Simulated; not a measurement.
The same hydrogenolysis along the group C, Si, Ge, Sn.

Gas-phase electronic energies from the program, PBE0-D4/def2-TZVP geometries. CCSD(T)/CBS adds triple-zeta CCSD(T) − MP2 to the extrapolated MP2 energy (def2 sets, frozen cores). This one scheme is used for every species. DFT in def2-TZVPP. def2 core potentials past Kr. For Ge, Sn outer-core shells are correlated without core-valence functions, which leaves a few kJ/mol of doubt a bond. Scalar relativity is left out up to krypton. One conformer a species, not always the lowest.

| reaction | ωB97M-V (kcal/mol) | MP2/CBS(def2) (kcal/mol) | PBE-D4 (kcal/mol) | HF/CBS(def2) (kcal/mol) | CCSD(T)/CBS(def2) (kcal/mol) |
| --- | --- | --- | --- | --- | --- |
| `NC(N)(N)F` + H₂ → `NC(N)N` + H–F | -4.6 | -8.9 | -5.3 | -6.8 | -8.2 |
| `N[Si](N)(N)F` + H₂ → `N[SiH](N)N` + H–F | 35.1 | 34.4 | 32.5 | 35.3 | 33.7 |
| `[NH2][Ge]([NH2])([NH2])[F]` + H₂ → `[NH2][GeH]([NH2])[NH2]` + H–F | 18.2 | 17.3 | 16.9 | 18.5 | 16.7 |
| `[NH2][Sn]([NH2])([NH2])[F]` + H₂ → `[NH2][SnH]([NH2])[NH2]` + H–F | 14.7 | 14.9 | 15.1 | 13.5 | 14.2 |

Largest T1 diagnostic: 0.013, for `[NH2][Sn]([NH2])([NH2])[F]`.

Wall-clock times of runs on species here (2 to 11 atoms): PBE-D4/def2-TZVPP single point (10 runs), 0.1 to 3.9 s each; PBE0-D4/def2-TZVP vibrational analysis (10 runs), 0.15 s to 3.6 min each. They ran on 2 to 4 threads of various AMD EPYC, Arm Neoverse and Intel Xeon processors (where recorded). Some hosts were shared, and the program was a development build.
